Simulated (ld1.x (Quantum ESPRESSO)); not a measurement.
**Logarithmic derivatives: Cd, TM**

| Property | Result |
| --- | --- |
| Element | cadmium (Cd) |
| Generator | ld1.x (Quantum ESPRESSO) 7.5 |
| Type | norm-conserving Troullier–Martins (Kleinman–Bylander form) |
| Functional | PBE |
| Relativity | scalar-relativistic |
| Frozen core | [Kr] |
| Valence charge | 12 |
| Reference configuration | 4d10 5s1.75 5p0.25 |
| Partial waves | 5p (bound): rc 3.05 bohr; 4d (bound): rc 1.95 bohr; 5s (bound): rc 1.85 bohr |
| Local potential | the s channel |
| Core correction | none |

The phase is arctan(r·u′/u) with u = r·R(r), unwrapped; energies in Ry, scanned from -3 to 5 Ry. A pole is an energy at which the radial function vanishes at the test radius. The pseudo phase is shifted by a multiple of π to meet the all-electron one at the reference energy, and phase errors are pseudo minus all-electron; the curves can meet again beyond the range given. Levels narrower than the energy grid can be missing from the lists of poles.

Problem. For each channel, where are the poles, and over which energies does the pseudopotential scatter like the atom?

Solution.

```json
{"channel": "s", "radius (bohr)": "3.31", "reference energy (Ry)": "-0.44", "poles, all-electron": "0.22", "poles, pseudo": "0.21, 3.71", "unbroken range about the reference energy with phases within 0.05 rad": "below 1.4", "phase error 1 Ry above the reference energy (rad)": "-0.006"}
{"channel": "p", "radius (bohr)": "3.31", "reference energy (Ry)": "-0.11", "poles, all-electron": "1.06", "poles, pseudo": "1.04", "unbroken range about the reference energy with phases within 0.05 rad": "below 2.4", "phase error 1 Ry above the reference energy (rad)": "-0.004"}
{"channel": "d", "radius (bohr)": "3.31", "reference energy (Ry)": "-0.90", "poles, all-electron": "-0.86, 2.65", "poles, pseudo": "-0.86, 3.00", "unbroken range about the reference energy with phases within 0.05 rad": "below 0.5", "phase error 1 Ry above the reference energy (rad)": "+0.012"}
```

Phases in the d channel:

```tsv
E (Ry)	all-electron	pseudo
-3.00	1.399	1.399
-2.76	1.392	1.392
-2.52	1.383	1.383
-2.28	1.374	1.374
-2.04	1.362	1.362
-1.80	1.347	1.348
-1.56	1.328	1.328
-1.32	1.296	1.297
-1.08	1.208	1.209
-0.84	-1.643	-1.642
-0.60	-1.812	-1.810
-0.36	-1.871	-1.867
-0.12	-1.932	-1.925
0.12	-2.014	-2.001
0.36	-2.148	-2.120
0.60	-2.405	-2.334
0.84	-2.961	-2.775
1.08	-3.741	-3.507
1.32	-4.198	-4.057
1.56	-4.411	-4.325
1.80	-4.527	-4.465
2.04	-4.601	-4.550
2.28	-4.653	-4.607
2.52	-4.693	-4.650
2.76	-4.727	-4.684
3.00	-4.759	-4.712
3.24	-4.789	-4.737
3.48	-4.822	-4.760
3.72	-4.859	-4.784
3.96	-4.906	-4.808
4.20	-4.972	-4.834
4.44	-5.079	-4.864
4.68	-5.289	-4.902
4.92	-5.815	-4.952
```

Run time: the run behind this took 2.6 s of wall time on one thread (processor not recorded).
